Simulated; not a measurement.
`C[CH](N)[GaH2]` and `C[CH](C)[GaH2]` differ in one atom or group.

PBE0-D4/def2-TZVP geometries, multiplicity 1. Each molecule was computed in one conformer, which needn't be the lowest. `C[CH](N)[GaH2]` holds a close contact that its SMILES doesn't draw: Ga···N 2.54 Å.

Scalar relativity is left out up to krypton.

| property | `C[CH](N)[GaH2]` |
| --- | --- |
| HOMO–LUMO gap (ωB97M-V/def2-TZVPP) / eV | 8.90 |
| LUMO energy (PBE0/def2-TZVPP) / eV | -1.05 |
| LUMO energy (ωB97M-V/def2-TZVPP) / eV | 0.59 |
| HOMO energy (PBE0/def2-TZVPP) / eV | -6.12 |
| ideal-gas entropy at 298 K and 1 bar (rigid rotor, harmonic PBE0-D4/def2-TZVP) / J/(mol·K) | 336 |
| LUMO energy (PBE/def2-TZVPP) / eV | -1.80 |

What does the change do to each property? (An estimate is asked.)

The program gave:
```tsv
property	`C[CH](C)[GaH2]`	shift
HOMO–LUMO gap (ωB97M-V/def2-TZVPP) / eV	9.55	0.65
LUMO energy (PBE0/def2-TZVPP) / eV	-1.45	-0.40
LUMO energy (ωB97M-V/def2-TZVPP) / eV	0.20	-0.39
HOMO energy (PBE0/def2-TZVPP) / eV	-7.18	-1.06
ideal-gas entropy at 298 K and 1 bar (rigid rotor, harmonic PBE0-D4/def2-TZVP) / J/(mol·K)	349	13
LUMO energy (PBE/def2-TZVPP) / eV	-2.27	-0.47
```

With PBE0 the HOMO falls by 1.06 eV and the LUMO falls by 0.40 eV, so the gap widens by about 0.66 eV. PBE moves the HOMO by -0.99 eV and ωB97M-V by -1.05 eV. The zero-point energy changes by 27.6 kJ/mol with +3 modes. Modes under 60 cm⁻¹, often nearly free rotors, make the harmonic entropy too high.

Positive LUMOs are unbound, so they and the gaps depend on the basis.

Wall times of runs on species here (12 to 13 atoms): PBE0-D4/def2-TZVPP single point (2 runs), 3 to 7 s each on 2 to 4 threads; PBE0-D4/def2-TZVP vibrational analysis (2 runs), 2 to 2.5 min each on 2 to 4 threads, plus one NVIDIA H100 GPU for one of the runs. They ran on AMD EPYC 7R13 or Arm Neoverse V2. The hosts and some GPUs were shared, and the program was a development build.
